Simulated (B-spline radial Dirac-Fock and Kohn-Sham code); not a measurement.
## Magnetic form factor of the 5f shell of Cf¹³⁺

System: Cf¹³⁺ in the configuration 1s2 2s2 2p6 3s2 3p6 3d10 4s2 4p6 4d10 4f14 5s2 5p6 5d10 5f3 6s2 6p2.

Input of the calculation (task.json; shells as n, l, electrons):

```json
{"items": [{
  "Z": 98,
  "q": 13,
  "cfg": [[1, 0, 2], [2, 0, 2], [2, 1, 6], [3, 0, 2], [3, 1, 6], [3, 2, 10], [4, 0, 2], [4, 1, 6], [4, 2, 10], [4, 3, 14], [5, 0, 2], [5, 1, 6], [5, 2, 10], [5, 3, 3], [6, 0, 2], [6, 1, 2]],
  "A": 251,
  "rrms": 5.8435,
  "do": ["scatter"],
  "s": [0.0, 0.05, 0.1, 0.15, 0.2, 0.25, 0.3, 0.35, 0.4, 0.45, 0.5, 0.6, 0.7, 0.8, 0.9, 1.0, 1.1, 1.2, 1.4, 1.6, 1.8, 2.0, 2.5, 3.0, 3.5, 4.0, 5.0, 6.0],
  "pz": [0, 0.1, 0.2, 0.3, 0.4, 0.5, 0.6, 0.8, 1.0, 1.2, 1.4, 1.6, 1.8, 2.0, 2.5, 3.0, 4.0, 5.0, 7.0, 10.0, 15.0, 20.0, 30.0, 40.0, 60.0, 100.0],
  "hv_scatter": [1000, 8047.8, 17479.3, 20000, 30000, 50000, 200000, 500000]
}]}
```

Launch: `python xray_run.py task.json out`

The computed values come from an atomic code on a B-spline grid: configuration-average Dirac-Fock orbitals. ⟨j_K⟩ is the integral of the 5f radial density with the spherical Bessel function j_K(4πsr), s = sin θ/λ.

```csv
s (Å⁻¹),⟨j0⟩,⟨j2⟩,⟨j4⟩,⟨j6⟩
0,1.0000,0.0000,0.0000,0.0000
0.05,0.9830,0.0068,0.0000,0.0000
0.1,0.9338,0.0261,0.0003,0.0000
0.15,0.8566,0.0556,0.0013,0.0000
0.2,0.7583,0.0915,0.0037,0.0001
0.25,0.6468,0.1295,0.0083,0.0003
0.3,0.5303,0.1655,0.0155,0.0009
0.35,0.4163,0.1958,0.0254,0.0019
0.4,0.3108,0.2181,0.0377,0.0038
0.45,0.2183,0.2311,0.0516,0.0065
0.5,0.1411,0.2345,0.0664,0.0104
0.6,0.0346,0.2163,0.0945,0.0214
0.7,-0.0164,0.1757,0.1149,0.0356
0.8,-0.0287,0.1271,0.1238,0.0507
0.9,-0.0197,0.0814,0.1213,0.0640
1,-0.0027,0.0446,0.1100,0.0735
1.1,0.0143,0.0188,0.0931,0.0783
1.2,0.0273,0.0030,0.0742,0.0785
1.4,0.0384,-0.0064,0.0391,0.0681
1.6,0.0347,-0.0009,0.0149,0.0505
```

Radial moments of the shell: ⟨r²⟩ = 0.9274, ⟨r⁴⟩ = 1.321, ⟨r⁶⟩ = 2.672 in powers of bohr.
